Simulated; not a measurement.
The numbers below are computed, except where a source is named.
Exchange energies: the exact (Fock) value of the Kohn-Sham orbitals and density-functional approximations, as 100 (|E| - |E exact|)/|E exact|, negative where the magnitude is too small. Species: Db5+ [Rn] 5f14; Bk4+ [Rn] 5f7; Cn [Rn] 5f14 6d10 7s2; Hg [Hg]; Sn3+ [Kr] 4d10 5s1. Level of theory: non-relativistic Kohn-Sham, exchange-only B88, spin-polarised, spherical densities, point nucleus (a radial shooting solver on a logarithmic mesh with Libxc functionals). Every spin shell is full or empty, so the densities are truly spherical. Functionals are evaluated on that one density, not self-consistently.

| functional | Db5+ | Bk4+ | Cn | Hg | Sn3+ |
|---|---|---|---|---|---|
| exact (hartree) | -534.828 | -469.217 | -595.205 | -345.000 | -158.010 |
| LDA | -3.35 | -3.50 | -3.28 | -3.77 | -4.88 |
| B88 | +0.06 | +0.04 | +0.02 | +0.09 | +0.01 |
| PBE | -0.32 | -0.35 | -0.35 | -0.31 | -0.44 |
| revPBE | -0.25 | -0.27 | -0.29 | -0.23 | -0.30 |
| PW91 | +0.04 | +0.02 | +0.01 | +0.08 | -0.02 |
| AM05 | -3.20 | -3.34 | -3.14 | -3.58 | -4.54 |
| SOGGA | -1.61 | -1.68 | -1.60 | -1.77 | -2.30 |
| G96 | +0.49 | +0.46 | +0.45 | +0.49 | +0.34 |
| MS2 | -0.68 | -0.69 | -0.71 | -0.64 | -0.60 |
| Tao-Mo | -0.82 | -0.84 | -0.84 | -0.81 | -0.82 |
| TASK | -1.61 | -1.69 | -1.62 | -1.81 | -2.22 |
| MVS | +0.03 | +0.03 | 0.00 | +0.09 | +0.07 |

Run times: 5 timed runs behind this took 0.18 to 0.37 s of wall time each (median 0.29 s), on one thread (processor not recorded).
